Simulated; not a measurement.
CH9N3Si can be A, `NC(N)(N)[SiH3]`, or B, `NCN[SiH2]N`.

Computed with an electronic-structure code on PBE0-D4/def2-TZVP structures; ΔE is electronic, products minus reactants. CCSD(T)/CBS adds triple-zeta CCSD(T) − MP2 to the extrapolated MP2 energy (def2 sets, frozen cores). Functionals use def2-TZVPP. B3LYP here is the variant with VWN-RPA as its local correlation; programs differ in this. One conformer a species, not always the lowest.

Task: Which isomer does CCSD(T)/CBS put lower? Give the gap. (An estimate is asked.)

Result: The calculation gave: B, by 43.8 kcal/mol.

Task: Give E(B) − E(A) in kcal/mol with B3LYP-D4, r2SCAN-D4, ωB97M-V, HF/def2-TZVPP, PBE0-D4, MP2/def2-TZVPP, CCSD(T)/def2-TZVPP. (Best estimate.)

Result: the program gave: B3LYP-D4 -43.7, r2SCAN-D4 -42.5, ωB97M-V -43.4, HF/def2-TZVPP -49.7, PBE0-D4 -41.7, MP2/def2-TZVPP -44.8, CCSD(T)/def2-TZVPP -43.1. None reverses the order clearly.

Largest T1 diagnostic: 0.011.

The D4 term adds +1.6 kcal/mol with B3LYP and +0.8 kcal/mol with PBE0; it sums over pairs of atoms, weighted by their polarisabilities, and B3LYP, whose exchange is more repulsive, gets the larger term. In def2-TZVPP, CCSD(T) changes the Hartree–Fock value by +6.6 kcal/mol (the triples alone add +1.3 kcal/mol) and MP2 changes it by +5.0 kcal/mol.

Wall-clock times of runs on species here (14 atoms): PBE0-D4/def2-TZVPP single point (2 runs), 3 to 5.5 s each; B3LYP-D4/def2-TZVPP single point (2 runs), 4.9 to 7 s each; wB97M-V/def2-TZVPP single point (2 runs), 11 to 14 s each; CCSD(T)/def2-TZVPP single point (2 runs), 3.3 to 4.5 min each. They ran on 4 threads of Arm Neoverse V2 or Intel Xeon Platinum 8259CL. The hosts were shared, and the program was a development build.
